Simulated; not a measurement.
`CB(Cl)[SeH]` + `O[SiH3]` → `CB(Cl)O[SiH3]` + H₂Se at 500 K and 1 bar (ligand exchange at a B–Se bond).

Isolated molecules relaxed with PBE0-D4/def2-TZVP; ΔE leaves out vibrations. CCSD(T)/CBS adds triple-zeta CCSD(T) − MP2 to the extrapolated MP2 energy (def2 sets, frozen cores). For Se outer-core shells are correlated without core-valence functions, which leaves a few kJ/mol of doubt a bond. Scalar relativity is left out up to krypton. One conformer a species, not always the lowest.

| species | CCSD(T)/CBS energy (Eh) | H − E (kJ/mol) | S (J/(mol·K)) |
| --- | --- | --- | --- |
| `CB(Cl)[SeH]` | -2925.81492 | 171.0 | 386.2 |
| `O[SiH3]` | -366.69042 | 127.5 | 292.9 |
| `CB(Cl)O[SiH3]` | -890.63314 | 239.3 | 433.4 |
| H₂Se | -2401.89790 | 53.1 | 237.8 |

H − E and S are ideal-gas, rigid-rotor, harmonic terms from PBE0-D4/def2-TZVP, for one conformer and one mirror image of each species. 1 Eh = 2625.50 kJ/mol, R = 8.31446 J/(mol·K).

Problem. By hand: ΔE, ΔH, ΔS and ΔG.

Solution. ΔE = (-890.63314) + (-2401.89790) − (-2925.81492) − (-366.69042) = -0.02570 Eh = -67.5 kJ/mol. Δ(H − E) = 239.3 + 53.1 − 171.0 − 127.5 = -6.1, so ΔH = -73.6 kJ/mol. ΔS = 433.4 + 237.8 − 386.2 − 292.9 = -7.9 J/(mol·K). ΔG = -73.6 − 500 × (-7.9)/1000 = -69.6 kJ/mol.

Problem. By hand: the equilibrium constant, and the temperature at which ΔG would vanish if ΔH and ΔS stayed fixed.

Solution. log₁₀ K = −ΔG/(RT ln 10) = 7.3. ΔG = 0 at ΔH/ΔS = 9316 K, far beyond where these terms or the molecules hold.

The number of gas molecules stays the same, so ΔS is small and ΔH decides. A doubt of 5 kJ/mol in ΔE shifts log₁₀ K by 0.5 here. Other conformers and mirror images would add mixing entropy, several J/(mol·K) or more a flexible species. These are equilibria of isolated gas molecules and say nothing of rates. Largest T1 diagnostic: 0.012 (customary marks: 0.02 for closed shells, 0.045 for open ones).

Wall times of runs on species here (3 to 11 atoms): PBE0-D4/def2-TZVP relaxation (4 runs), 3.7 to 55 s each; PBE0-D4/def2-TZVP vibrational analysis (4 runs), 4.5 s to 2.5 min each. They ran on 2 to 4 threads of AMD EPYC 7R13 or Arm Neoverse V1 (where recorded). Some hosts were shared, so the times are rough. The program was a development build.
